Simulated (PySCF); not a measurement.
C₃H₆ClO₂Si (doublet state).
Atom-mapped SMILES: `[Cl:1][C@@H:2]1[CH:3][O:4][SiH2:5][O:6][CH2:7]1` (hydrogens: H8 on C2; H9 on C3; H10, H11 on Si5; H12, H13 on C7)

Structure used (GFN2-xTB), in Å, numbered top down from 1:
```xyz
13
C3H6ClO2Si angstrom
Cl    -1.1506    1.0989   -1.7601
C     -1.1948    0.1143   -0.0502
C     -0.5789    0.9433    0.9259
O      0.7424    1.0431    1.0284
Si     1.7668    0.1779    0.0508
O      0.9010   -1.0672   -0.5306
C     -0.4824   -1.1890   -0.3658
H     -2.2627   -0.0206    0.0851
H     -1.1339    1.6847    1.4804
H      2.7627   -0.3165    0.9833
H      2.1887    1.0406   -1.0393
H     -0.8858   -1.6221   -1.2871
H     -0.6769   -1.8867    0.4616
```

The hyperfine couplings belong to this conformer and change with its torsions.

Method: PySCF, UKS B3LYP, pcH-1 on C Cl H O Si, non-relativistic, mean-field spin-orbit, GIAO. Geometry: GFN2-xTB, one conformer, isolated molecule. A GFN2-xTB geometry isn't a minimum of the functional, and hyperfine couplings can be far from their values at a DFT geometry. Stability of the SCF solution: not tested.

The Mulliken spin populations are largest on C3 (+0.70), Cl1 (+0.21) and O4 (+0.12). The angles at C3 add up to 358.7°, so it is planar; its axial dipolar tensor and the negative coupling of its proton fit spin in a p orbital normal to that plane.

McConnell's relation a(H) = Q·ρ ties the coupling of a proton on a planar π carbon to the spin population of that carbon. What Q do the computed values give?

| H | C | ρ(C) | a(H) (G) | a/ρ (G) |
| --- | --- | --- | --- | --- |
| H9 | C3 | +0.705 | -15.91 | -22.6 |

One proton gives one ratio, Q = -22.6 G, and no test of linearity.

Couplings in gauss use g_iso = 2.0048.

Run time: the PySCF run behind this (13 atoms in its input) took 71 s on one thread of Arm Neoverse V2, with a peak memory of 1 GiB. The host was shared with other jobs.
